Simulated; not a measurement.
The gradient vanishes at this geometry of C2H4F2Si2, reached from a start meant as C2H4F2Si2.

```xyz
10

F      3.0451     1.1305    -0.1937
Si     1.9487    -0.0049    -0.0064
C      0.2902     0.1548    -0.0031
C     -1.0023     0.9645    -0.1457
Si    -1.1934    -0.8414     0.0820
F     -1.7254    -1.4238     1.4685
H     -1.1732     1.4480    -1.1062
H      2.6517    -1.2793     0.1940
H     -1.2321     1.6256     0.6895
H     -1.6090    -1.7740    -0.9786
```
Charge 0, spin multiplicity 1.

Question: A frequency calculation with PBE0/def2-TZVP, restricted as run follows. What does it show?

Answer: Minimum. Modes (cm⁻¹): 50, 80, 182, 245, 272, 342 (the lowest ones). Another start of this set ends 23.5 kcal/mol lower at this level (F[SiH2]C#C[SiH2]F; C2).
